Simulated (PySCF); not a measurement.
All of these have the formula C6H8FN. The calculation used TDDFT PBE0/def2-SVPD, vertical, gas phase, core orbitals frozen in the response (PySCF). Geometries: GFN2-xTB; one conformer of each isolated species. Triplets are in the Tamm–Dancoff approximation.

A. `C=NC(=C)C/C=C\F`
B. `C/C=C(\C)[C@H](F)C#N`
C. `N#C[C@@H]1CC[C@@H](F)C1`

Lowest singlet levels (six at most, fewer where fewer were computed) with oscillator strengths:

1. 7.79 eV (f 0.000); 8.15 eV (f 0.006); 8.20 eV (f 0.005); 8.67 eV (f 0.006); 8.73 eV (f 0.021); 8.75 eV (f 0.002); T1 6.46 eV
2. 6.02 eV (f 0.019); 6.70 eV (f 0.138); 7.13 eV (f 0.147); 7.18 eV (f 0.022); 7.60 eV (f 0.073); 7.74 eV (f 0.115); T1 4.32 eV
3. 4.31 eV (f 0.036); 5.27 eV (f 0.020); 5.78 eV (f 0.062); 6.30 eV (f 0.051); 6.46 eV (f 0.036); 6.91 eV (f 0.069); T1 3.27 eV

Task: Which spectrum belongs to which structure?

Result: 1 = C, 2 = B, 3 = A.
- A: S1 at 4.31 eV, HOMO→LUMO (82%), HOMO-2→LUMO (11%); Löwdin shares by element: HOMO carbon 55% or more, nitrogen 24% (atoms not listed hold the other 21%); LUMO carbon 52% or more, nitrogen 26% (atoms not listed hold the other 21%); HOMO -6.82 and LUMO -1.14 eV.
- B: S1 at 6.02 eV, HOMO→LUMO (80%), HOMO→LUMO+1 (19%); Löwdin shares by element: HOMO carbon 80% or more (atoms not listed hold the other 20%); LUMO carbon 44% or more, nitrogen 22% (atoms not listed hold the other 35%); HOMO -7.62 and LUMO -0.50 eV.
- C: S1 at 7.79 eV, HOMO→LUMO (26%), HOMO-1→LUMO (23%); Löwdin shares by element: HOMO carbon 42% or more, nitrogen 34% (atoms not listed hold the other 24%); LUMO carbon 26% or more, hydrogen 16% or more, nitrogen 12% (atoms not listed hold the other 46%); HOMO -9.37 and LUMO 0.25 eV.

Run times: 3 timed runs behind this (TDDFT PBE0/def2-SVPD; inputs of 16 atoms) took 42 to 54 s of wall time each, on one thread of Arm Neoverse V1 (where recorded). Some hosts were shared, so the times are rough.
